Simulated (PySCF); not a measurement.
Computed structure and properties of [AcCl2]+

System: [AcCl2]+ (singlet); start: template (C2v). Method: PySCF 2.14.0, RKS PBE0, Ac Stuttgart RSC 1997 with ECP60, Cl def2-SVP; non-relativistic Hamiltonian with scalar-relativistic core potentials where named; density fitting; no spin-orbit coupling.

Input of the relaxation:

```python
mol = gto.M(atom='''
Ac     0.00000     0.00000    -0.26572
Cl     2.52110    -0.00000     0.86258
Cl    -2.52110     0.00000     0.86258''',
    basis={'Ac': 'Stuttgart RSC 1997', 'Cl': 'def2-SVP'},
    ecp={'Ac': 'Stuttgart RSC 1997'},
    charge=1, spin=0)
mf = dft.RKS(mol, xc='PBE0')
mf.grids.atom_grid = (50, 194)  # f atoms: unpruned, at least (60, 302)
mf = mf.density_fit()  # fitting sets: Ac AutoAux, Cl def2-universal-JKFIT
mf.conv_tol = 1e-08; mf.max_cycle = 55
mf.kernel(dm0)  # dm0: converged density of the start geometry
# quasi-Newton relaxation in Cartesian coordinates to a largest gradient under 0.00045 Eh/bohr, steps kept in the point group
```

Run from Python with OMP_NUM_THREADS=2; the lines above give its settings. Where DIIS fails, smearing, a level shift and second-order steps follow.
It took 96 s on 2 threads of Intel(R) Xeon(R) Platinum 8259CL CPU @ 2.50GHz (Skylake/Cascade Lake), on a shared host, from the converged density of the start.

Course of the relaxation:

| step | energy above end (eV) | largest force component within the symmetry (eV/Å) |
| --- | --- | --- |
| 0 | 0.4644 | 1.760 |
| 1 | 0.1681 | 0.898 |
| 2 | 0.0760 | 0.570 |
| 3 | 0.0439 | 0.282 |
| 4 | 0.0100 | 0.388 |
| 5 | 0.0027 | 0.112 |
| 6 | 0.0000 | 0.008 |
| 7 | 0.0000 | 0.002 |

Relaxed geometry (C2v):

```xyz
3

Ac    0.0000    0.0000   -0.5046
Cl    2.0993    0.0000    0.9820
Cl   -2.0993    0.0000    0.9820
```

```tsv
contact	Å
Ac1–Cl2 (Cl)	2.572
Ac1–Cl3 (Cl)	2.572
```

On the finer grid (75, 302):

```json
{
 "HOMO": "-13.31 eV",
 "LUMO": "-7.44 eV",
 "Dipole about the centre of mass": "7.08 D",
 "Set of Mulliken populations of Ac1 outside the core potential": "s 4.19, p 12.09, d 11.08, f 0.33",
 "D3(BJ) dispersion energy (not in the energies)": "-0.097 eV"
}
```

| atom | Mulliken (e) | Löwdin (e) | spin (e) |
| --- | --- | --- | --- |
| Ac1 | 1.31 | 0.52 | 0.00 |
| Cl2 | -0.15 | 0.24 | 0.00 |
| Cl3 | -0.15 | 0.24 | 0.00 |

On the grid (50, 194), as all that follows. Harmonic modes: a minimum; lowest 70 cm⁻¹ (negative: unstable), highest 364 cm⁻¹, zero-point energy 0.049 eV.

Taking off one Cl (charge -1, singlet; the rest: singlet) in vacuum, both parts rigid, costs 13.90 eV; the small basis without counterpoise inflates it. Most of it is the attraction of opposite charges; other ways to part are cheaper, and one spin state was tried for the rest.

Rigid scan of Cl along the line from its metal:

```json
{"distance to Cl2 (Å)": "2.27", "energy (eV)": "0.940"}
{"distance to Cl2 (Å)": "2.37", "energy (eV)": "0.368"}
{"distance to Cl2 (Å)": "2.47", "energy (eV)": "0.083"}
{"distance to Cl2 (Å)": "2.57", "energy (eV)": "0.000"}
{"distance to Cl2 (Å)": "2.67", "energy (eV)": "0.065"}
{"distance to Cl2 (Å)": "2.77", "energy (eV)": "0.226"}
{"distance to Cl2 (Å)": "2.97", "energy (eV)": "0.728"}
{"distance to Cl2 (Å)": "3.27", "energy (eV)": "1.648"}
{"distance to Cl2 (Å)": "3.67", "energy (eV)": "2.843"}
{"distance to Cl2 (Å)": "4.17", "energy (eV)": "4.050"}
```

One start shape was tried, so this needn't be the lowest isomer.
